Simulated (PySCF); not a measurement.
# Unknown compound

Molecular formula: C₇H₉N₃. Simulated spectra:

¹H NMR (500 MHz, computed): δ 8.42 (s, 1H), 2.86 (s, 3H), 2.81 (m, 1H), 1.20 (m, 2H), 1.16 (m, 2H).

¹³C{¹H} NMR (computed): δ 175.2 (C), 161.1 (C), 153.4 (CH), 22.0 (CH3), 19.7 (CH), 15.3 (CH2).

Non-relativistic Hamiltonian, in vacuum, rapidly exchanging positions averaged, single conformer. Shielding tensors at PBE0/pcSseg-1 (GIAO); geometry: GFN2-xTB; PySCF 2.14.

Referencing at the same level of theory: ¹H, ¹³C vs TMS.

Question: Choose the structure that fits.
A. C#CCn1nnc(C)c1C
B. C=C(C)c1ncnc(C)n1
C. C=Cn1ncc(C2CC2)n1
D. Cc1cnc(C2CC2)nn1

Answer: D. 

1. Rings plus π bonds: 5 (2 rings in the answer).
2. 6 carbon signals for 7 carbons: some carbons are equivalent by symmetry or fast rotation.
3. Carbon types of the structure: 2 × C, 2 × CH, 2 × CH2, 1 × CH3, which accounts for all hydrogens.
4. δC 175.2, 161.1: substituted aromatic carbon next to a ring nitrogen.
5. δC 153.4: aromatic CH next to a ring nitrogen; the adjacent pyridine-type nitrogen withdraws density from it.
6. δC 22.0: methyl carbon on an aromatic ring; aliphatic region, no heteroatom directly attached.
7. δH 8.42: hydrogen on an aromatic CH next to a ring nitrogen; ring current plus the neighbouring ring nitrogen.
8. δH 2.86: hydrogen on a methyl carbon on an aromatic ring; benzylic-type position, deshielded by the ring.

The others: C=Cn1ncc(C2CC2)n1 would give 7 signals for carbon-bound and other non-exchanging H, not 5; C=C(C)c1ncnc(C)n1 would give 7 carbon signals, not 6; C#CCn1nnc(C)c1C would give 7 carbon signals, not 6.

Shifts are as computed. Against solution values, carbons near 30 ppm lie about +3 ppm off and those near 130 ppm about +5 ppm. Of 1211 compounds with measured shifts, 218 miss one by over three times the rms of a fit or turn the order of signals round; such compounds aren't used in these exercises. No couplings were computed; multiplicities are counted from neighbouring protons, with m where these are inequivalent, close in shift, in a saturated or five-membered ring or joined by F or P, and br s for small geminal =CH2 splittings.

Run times: 4 timed runs behind this (PBE0/pcSseg-1 NMR shielding; inputs of 19 atoms) took 27 s to 2 min of wall time each, on one thread of Arm Neoverse V1 (where recorded). Some hosts were shared with other jobs, which can slow a run.
